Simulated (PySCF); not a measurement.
A side-by-side comparison of computed properties.

First species: C5H9FO.
Z-matrix (Å and degrees, GFN2-xTB geometry), rows numbered from 1:
```
C 
C   1  1.5246
C   2  1.5389  1  113.10
C   3  1.5287  2  102.98  1   -99.59
C   4  1.5253  3  100.67  2   -31.53
F   5  1.3953  4  108.47  3   -83.90
O   5  1.3664  4  107.45  3    34.78
H   1  1.0862  2  109.50  3   171.29
H   1  1.0870  2  110.44  3    51.84
H   1  1.0864  2  109.98  3   -68.82
H   2  1.0962  1  109.37  3   124.99
H   3  1.0898  2  110.39  1   143.32
H   3  1.0871  2  111.71  1    21.82
H   4  1.0867  3  113.53  2  -150.94
H   4  1.0895  3  111.70  2    84.37
H   5  1.0962  4  116.00  3   158.36
```

Second species: C3H2F2.
Atom-mapped SMILES: `[CH:1]#[C:2][CH:3]([F:4])[F:5]` (hydrogens: H6 on C1; H7 on C3)

Levels: PBE0/pcSseg-1 for HOMO energy, LUMO energy and HOMO–LUMO gap. Geometries: GFN2-xTB. Each structure is a single optimised conformer of the isolated species, non-relativistic unless stated. Electronic properties by PySCF.

| property | column X | column Y |
| --- | --- | --- |
| HOMO energy | -8.12 eV | -8.97 eV |
| LUMO energy | 1.32 eV | -0.10 eV |
| HOMO–LUMO gap | 9.44 eV | 8.87 eV |

Question: Which column belongs to which species?

Answer: Column X is the first species and column Y the second. The first has 16 atoms and 56 electrons, the second 7 and 38.

Question: How does each property change from the first species to the second?

Answer: HOMO energy -0.85 eV; LUMO energy -1.42 eV; HOMO–LUMO gap -0.57 eV.

Of two timed runs behind this (PBE0/pcSseg-1 NMR shielding; inputs of 7 to 16 atoms), the shorter took 7.6 s of wall time and the longer 20 s, on one thread (processor not recorded).
